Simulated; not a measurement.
Reactions of CH6BNO2 (`COB(N)O`).

Computed with an electronic-structure code on PBE0-D4/def2-TZVP structures; ΔE is electronic, products minus reactants. CCSD(T)/CBS adds triple-zeta CCSD(T) − MP2 to the extrapolated MP2 energy (def2 sets, frozen cores). This one scheme is used for every species. For Se outer-core shells are correlated without core-valence functions, which leaves a few kJ/mol of doubt a bond. Scalar relativity is left out up to krypton. Each species was taken in one conformer, which may not be the lowest.

Question: Order these by ΔE at CCSD(T)/CBS, lowest first. (Estimate.)
A. `COB(N)O` + `O[SiH3]` → `NB(O)O[SiH3]` + CH₃OH
B. `COB(N)O` + `C=C(F)NC` → `COB(N)F` + `C=C(O)NC`
C. `COB(N)O` + `[SeH]C1=NC1` → `NB(O)[SeH]` + `COC1=NC1`
D. `COB(N)O` + `BS` → `COBO` + `NBS`
E. `COB(N)O` + `[OH][Al]([SH])[SH]` → `COB(N)S` + `[OH][Al]([OH])[SH]`
F. `COB(N)O` + `N#Cc1ccccc1` → `N#CB(N)O` + `COc1ccccc1`

Answer: B (-11.0 kcal/mol), D (-5.6 kcal/mol), A (-0.2 kcal/mol), E (+9.0 kcal/mol), C (+16.9 kcal/mol), F (+25.7 kcal/mol).

Largest T1 diagnostic: 0.015, for `BS`.

Wall-clock times of runs on species here: PBE0-D4/def2-TZVP vibrational analysis (17 runs), 8 s to 4.5 min each. They ran on 2 to 4 threads of various AMD EPYC, Arm Neoverse and Intel Xeon processors (where recorded), plus one NVIDIA H100 GPU for 2 of the runs. Some shared hosts and GPUs; development build.
